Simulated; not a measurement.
Values are calculated unless marked as measured or tabulated.
Polarisability of neutral polonium, [Hg] 6p4, at imaginary frequency. Code: a radial shooting solver on a logarithmic mesh with Libxc functionals. Model: scalar-relativistic Kohn-Sham, LB94 model potential, spin-polarised, spherical densities, finite nucleus; open shells are filled with parallel spins first (spin-orbit coupling, left out, can overturn this in heavy ions); Fermi nuclear charge, rms radius 5.5628 fm. Response by self-consistent Sternheimer equations with the Hartree and adiabatic LDA kernel, the relativistic mass of each level held fixed and spin-orbit coupling left out.

| w (hartree) | alpha1(iw) (bohr^3) |
|---|---|
| 0.00266 | 42.09 |
| 0.0143 | 42.01 |
| 0.0360 | 41.56 |
| 0.0697 | 40.17 |
| 0.118 | 37.13 |
| 0.186 | 32.05 |
| 0.280 | 25.43 |
| 0.413 | 18.49 |
| 0.605 | 12.43 |
| 0.892 | 7.841 |
| 1.35 | 4.691 |
| 2.12 | 2.619 |
| 3.59 | 1.268 |
| 6.94 | 0.4659 |
| 17.5 | 0.1084 |

Static values: alpha1 = 42.10 bohr^3 (6.238 angstrom^3; uncoupled 66.43). Recommended static value: 44 bohr^3 (Schwerdtfeger and Nagle, 2023 table).

The calculation behind this took 9.1 s (wall time) on one thread (processor not recorded).
